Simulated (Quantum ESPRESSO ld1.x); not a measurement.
Results of a calculation; reference values are marked as such.
Species: Lr LXVI. Configuration: [Kr] 4d2 (the NIST ground configuration). Code: ld1.x of Quantum ESPRESSO 7.5. Model: scalar-relativistic Kohn-Sham, LDA (Slater exchange, Perdew-Wang correlation), spin-polarised, spherical densities, point nucleus; open shells are filled with parallel spins first.

Normalised radial functions P(r) = r R(r), r in bohr:

```
   r/bohr * 3d down, o 4s up (the largest magnitude, 3.02, reaches the edge; | marks zero, & curves that meet)
0.0005494                             *  o
0.0006194                             *  o
0.0006928                             *  o
0.0007812                             *   o
0.0008808                             *   o
0.0009931                             *   o
 0.001111                             *   o
 0.001252                             *    o
 0.001412                             *    o
 0.001592                             *    o
 0.001795                             *     o
 0.002008                             *     o
 0.002264                             *     o
 0.002552                             *     o
 0.002878                             *     o
 0.003219                             *     o
 0.003629                             *      o
 0.004092                             *      o
 0.004614                             *     o
 0.005202                             *     o
 0.005818                             *     o
  0.00656                             *    o
 0.007397                             *    o
  0.00834                             *   o
 0.009328                             |* o
  0.01052                             |*o
  0.01186                             o*
  0.01337                            o|*
  0.01507                          o  | *
  0.01686                         o   | *
  0.01901                       o     |  *
  0.02143                      o      |   *
  0.02417                    o        |    *
  0.02703                    o        |     *
  0.03048                   o         |      *
  0.03436                    o        |        *
  0.03875                     o       |          *
  0.04369                        o    |             *
  0.04886                           o |               *
  0.05509                             |o                 *
  0.06212                             |    o               *
  0.07004                             |        o              *
  0.07834                             |           o            *
  0.08833                             |             o            *
  0.09959                             |            o             *
   0.1123                             |          o              *
   0.1266                             |     o                  *
   0.1416                             o                     *
   0.1597                      o      |                  *
     0.18               o             |              *
    0.203          o                  |          *
    0.227        o                    |       *
    0.256       o                     |    *
   0.2886          o                  |  *
   0.3254              o              | *
   0.3669                  o          |*
   0.4104                      o      *
   0.4627                         o   *
   0.5217                           o *
   0.5882                            o*
   0.6579                             &
   0.7418                             &
   0.8363                             &
```

3d down: eigenvalue -8806.4 eV, 0 radial nodes, <r> = 0.118 bohr, 90 % of the charge inside 0.181 bohr. 4s up: eigenvalue -5555.4 eV, 3 radial nodes at r = 0.0123, 0.0530, 0.142 bohr, <r> = 0.245 bohr, 90 % of the charge inside 0.348 bohr.

Time and hardware: the calculation behind this took 1.4 s (wall time) on one thread (processor not recorded).
